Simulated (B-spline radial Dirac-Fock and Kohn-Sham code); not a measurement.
Method: independent-particle rates on relativistic LDA orbitals of the hole state (multipoles up to L = 3, Coulomb Auger matrix elements, transition energies from Dirac-Fock). Computed with a B-spline atomic structure program. Free neutral atoms.

**Question.** Order these holes by fluorescence yield, smallest first.
A. Sg M5 (3d5/2)
B. Rh L3 (2p3/2)
C. Mo L3 (2p3/2)
D. Hg L2 (2p1/2)
E. Pr M4 (3d3/2)

**Answer.** E (0.00245), C (0.0374), B (0.0485), A (0.0771), D (0.362).
